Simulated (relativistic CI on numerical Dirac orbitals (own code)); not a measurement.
## Inner-shell lines of Nb XXVI

Method of calculation: Dirac-Coulomb-Breit CI, orbitals from a KLI potential per configuration, model QED (radiative potential, 1s self-energy scaled to tabulated hydrogen-like ionisation energies), unscaled Slater integrals (own radial code, finite nucleus).

Configuration list (outside the closed core 1s2 2p6): 2s2 3s2 3p4, 2s 3s2 3p5, 2s 3s2 3p4 4p, 2s 3s 3p6, 2s 3s 3p5 4p, 2s2 3s 3p5. Levels of other configurations are missing.

The table holds the strongest lines. The upper levels have an inner-shell vacancy. Auger decay, open to those above the ionisation limit, is not computed, and radiative decays to configurations outside the model are missing too. Absolute energies can be off by a few tenths of a per cent, so close lines can change order. LS names give the leading component, which can be well under half, for lower levels too. Brackets number the levels in order of energy.

| λ (Å) | Upper | Lower | A (s⁻¹) | gA (s⁻¹) |
| --- | --- | --- | --- | --- |
| 4.93236 | 2s 3s2 3p5 3P°_1 [13] | 2s2 3s2 3p4 1S_0 [5] | 1.93e+13 | 5.80e+13 |
| 4.93082 | 2s 3s2 3p5 3P°_2 [10] | 2s2 3s2 3p4 1D_2 [4] | 9.37e+12 | 4.68e+13 |
| 4.92545 | 2s 3s2 3p5 1P°_1 [11] | 2s2 3s2 3p4 1D_2 [4] | 2.83e+13 | 8.49e+13 |
| 4.92333 | 2s 3s 3p6 1S_0 [15] | 2s2 3s 3p5 1P°_1 [9] | 6.30e+13 | 6.30e+13 |
| 4.91977 | 2s 3s2 3p5 3P°_2 [10] | 2s2 3s2 3p4 3P_1 [3] | 1.50e+13 | 7.48e+13 |
| 4.91442 | 2s 3s2 3p5 1P°_1 [11] | 2s2 3s2 3p4 3P_1 [3] | 6.35e+12 | 1.90e+13 |
| 4.89465 | 2s 3s 3p6 3S_1 [14] | 2s2 3s 3p5 3P°_1 [7] | 2.42e+13 | 7.27e+13 |
| 4.89387 | 2s 3s2 3p5 1P°_1 [11] | 2s2 3s2 3p4 3P_0 [2] | 1.74e+13 | 5.22e+13 |
| 4.88509 | 2s 3s2 3p5 3P°_1 [13] | 2s2 3s2 3p4 1D_2 [4] | 5.23e+13 | 1.57e+14 |
| 4.88237 | 2s 3s2 3p5 3P°_2 [10] | 2s2 3s2 3p4 3P_2 [1] | 3.24e+13 | 1.62e+14 |
| 4.87718 | 2s 3s2 3p5 3P°_0 [12] | 2s2 3s2 3p4 3P_1 [3] | 5.36e+13 | 5.36e+13 |
| 4.8771 | 2s 3s2 3p5 1P°_1 [11] | 2s2 3s2 3p4 3P_2 [1] | 3.57e+13 | 1.07e+14 |
| 4.87526 | 2s 3s 3p6 3S_1 [14] | 2s2 3s 3p5 3P°_2 [6] | 4.48e+13 | 1.34e+14 |
| 4.87424 | 2s 3s2 3p5 3P°_1 [13] | 2s2 3s2 3p4 3P_1 [3] | 7.59e+12 | 2.28e+13 |
| 3.92886 | 2s 3s 3p5 4p 5D_3 [59] | 2s2 3s 3p5 3P°_2 [6] | 4.79e+12 | 3.35e+13 |
| 3.92145 | 2s 3s2 3p4 4p 5D°_3 [17] | 2s2 3s2 3p4 3P_2 [1] | 4.25e+12 | 2.98e+13 |
| 3.91873 | 2s 3s2 3p4 4p 3F°_3 [36] | 2s2 3s2 3p4 1D_2 [4] | 5.81e+12 | 4.07e+13 |
| 3.91778 | 2s 3s 3p5 4p 3D_3 [63] | 2s2 3s 3p5 3P°_2 [6] | 6.90e+12 | 4.83e+13 |
| 3.91734 | 2s 3s2 3p4 4p 3P°_2 [33] | 2s2 3s2 3p4 3P_1 [3] | 3.74e+12 | 1.87e+13 |
| 3.91706 | 2s 3s 3p5 4p 3P_2 [64] | 2s2 3s 3p5 3P°_2 [6] | 1.21e+13 | 6.06e+13 |
| 3.91633 | 2s 3s2 3p4 4p 3D°_2 [19] | 2s2 3s2 3p4 3P_2 [1] | 4.97e+12 | 2.49e+13 |
| 3.91561 | 2s 3s 3p5 4p 3S_1 [65] | 2s2 3s 3p5 3P°_2 [6] | 1.16e+13 | 3.48e+13 |
| 3.91304 | 2s 3s2 3p4 4p 3P°_1 [20] | 2s2 3s2 3p4 3P_2 [1] | 7.10e+12 | 2.13e+13 |
| 3.91271 | 2s 3s2 3p4 4p 3D°_3 [21] | 2s2 3s2 3p4 3P_2 [1] | 5.22e+12 | 3.65e+13 |
| 3.91223 | 2s 3s 3p5 4p 3D_3 [67] | 2s2 3s 3p5 3P°_2 [6] | 4.67e+12 | 3.27e+13 |
| 3.90846 | 2s 3s2 3p4 4p 3P°_2 [24] | 2s2 3s2 3p4 3P_2 [1] | 1.13e+13 | 5.65e+13 |
| 3.90828 | 2s 3s2 3p4 4p 3D°_2 [39] | 2s2 3s2 3p4 3P_1 [3] | 1.14e+13 | 5.72e+13 |
| 3.90827 | 2s 3s2 3p4 4p 3S°_1 [40] | 2s2 3s2 3p4 3P_1 [3] | 8.92e+12 | 2.68e+13 |
| 3.90809 | 2s 3s2 3p4 4p 5D°_1 [31] | 2s2 3s2 3p4 3P_0 [2] | 9.50e+12 | 2.85e+13 |
| 3.9079 | 2s 3s2 3p4 4p 3D°_2 [46] | 2s2 3s2 3p4 1D_2 [4] | 5.90e+12 | 2.95e+13 |
| 3.90767 | 2s 3s2 3p4 4p 1P°_1 [47] | 2s2 3s2 3p4 1D_2 [4] | 7.59e+12 | 2.28e+13 |
| 3.90763 | 2s 3s2 3p4 4p 1F°_3 [48] | 2s2 3s2 3p4 1D_2 [4] | 1.29e+13 | 9.02e+13 |
| 3.90704 | 2s 3s2 3p4 4p 3D°_3 [25] | 2s2 3s2 3p4 3P_2 [1] | 1.01e+13 | 7.10e+13 |
| 3.90571 | 2s 3s2 3p4 4p 1P°_1 [57] | 2s2 3s2 3p4 1S_0 [5] | 1.41e+13 | 4.22e+13 |
| 3.90447 | 2s 3s2 3p4 4p 1D°_2 [51] | 2s2 3s2 3p4 1D_2 [4] | 1.12e+13 | 5.62e+13 |

Timing: the calculation behind this took 0.51 s of wall time on one thread (processor not recorded).
